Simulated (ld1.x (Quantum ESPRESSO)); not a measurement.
plutonium PAW: all-electron and pseudo phase curves

ld1.x (Quantum ESPRESSO) 7.5 input, shortened:

```
&input
   title='Pu', zed=94., rel=1, dft='REVPBE', iswitch=3,
   config='[Rn] 5f6 6d0 7s2 7p0'
 /
 &inputp
   pseudotype=3, lpaw=.true., tm=.true., lloc=-1, rcloc=2.20,
   nlcc=.true., new_core_ps=.true., rcore=0.95,
   which_augfun='PSQ', rmatch_augfun=0.80
 /
8
6S  1  0   2.00   0.00  1.80  1.90  0.0
7S  2  0   2.00   0.00  1.80  1.90  0.0
6P  2  1   6.00   0.00  2.30  3.10  0.0
7P  3  1   0.00   0.00  2.30  3.10  0.0
6D  3  2   0.00   0.00  3.35  4.50  0.0
6D  3  2   0.00   0.40  3.35  4.50  0.0
5F  4  3   6.00   0.00  1.05  1.25  0.0
5F  4  3   0.00   0.45  1.05  1.25  0.0
 &test
   configts(1)='5f6 6s2 6p6 6d0 7s2 7p0'
 /
```

The phase is arctan(r·u′/u) with u = r·R(r), unwrapped; energies in Ry, scanned from -6 to 5 Ry. A pole is an energy at which the radial function vanishes at the test radius. The pseudo phase is shifted by a multiple of π to meet the all-electron one at the reference energy, and phase errors are pseudo minus all-electron; the curves can meet again beyond the range given. Levels narrower than the energy grid can be missing from the lists of poles.

```tsv
channel	radius (bohr)	reference energy (Ry)	poles, all-electron	poles, pseudo	unbroken range about the reference energy with phases within 0.05 rad	phase error 1 Ry above the reference energy (rad)
s	4.89	-0.28	0.04, 2.38	0.04, 2.36	below 3.5	-0.001
d	4.89	-0.09	0.06, 1.80, 4.76	-0.25, 0.05, 0.96	-0.1 to 0.5	-0.618
f	4.89	-0.14	-0.13, 1.37, 3.60	-0.13, 1.37, 3.61	the whole range	-0.000
```

The ghost test of this file was not conclusive. Its overlap operator is not positive definite in a basis up to 400 Ry (lowest eigenvalue p -0.22, d -2.60), so the file is unfit for use: the generalised eigenproblem breaks down once the basis is large enough, and its test numbers describe a broken file.

Phases in the d channel:

| E (Ry) | all-electron | pseudo |
| --- | --- | --- |
| -6.00 | 1.487 | 4.629 |
| -5.74 | 1.485 | 4.627 |
| -5.48 | 1.483 | 4.625 |
| -5.22 | 1.481 | 4.623 |
| -4.96 | 1.478 | 4.621 |
| -4.70 | 1.476 | 4.618 |
| -4.44 | 1.473 | 4.616 |
| -4.18 | 1.470 | 4.613 |
| -3.92 | 1.467 | 4.610 |
| -3.66 | 1.463 | 4.606 |
| -3.40 | 1.459 | 4.602 |
| -3.14 | 1.454 | 4.598 |
| -2.88 | 1.449 | 4.593 |
| -2.62 | 1.443 | 4.588 |
| -2.36 | 1.436 | 4.582 |
| -2.10 | 1.428 | 4.574 |
| -1.84 | 1.417 | 4.566 |
| -1.58 | 1.405 | 4.555 |
| -1.32 | 1.388 | 4.542 |
| -1.06 | 1.365 | 4.526 |
| -0.80 | 1.329 | 4.503 |
| -0.54 | 1.259 | 4.474 |
| -0.28 | 1.012 | 2.095 |
| -0.02 | -1.385 | -1.406 |
| 0.24 | -1.757 | -1.766 |
| 0.50 | -2.019 | -2.035 |
| 0.76 | -3.105 | -4.267 |
| 1.02 | -4.319 | -4.756 |
| 1.28 | -4.558 | -4.898 |
| 1.54 | -4.654 | -5.045 |
| 1.80 | -4.713 | -5.325 |
| 2.06 | -4.761 | -6.123 |
| 2.32 | -4.813 | -7.105 |
| 2.58 | -4.888 | -7.456 |
| 2.84 | -5.055 | -7.598 |
| 3.10 | -5.934 | -7.673 |
| 3.36 | -7.416 | -7.720 |
| 3.62 | -7.660 | -7.752 |
| 3.88 | -7.745 | -7.776 |
| 4.14 | -7.791 | -7.795 |
| 4.40 | -7.822 | -7.810 |
| 4.66 | -7.846 | -7.823 |
| 4.92 | -7.867 | -7.835 |

Time and hardware: the calculation behind this needed 2.1 s (wall time) on one thread (processor not recorded).
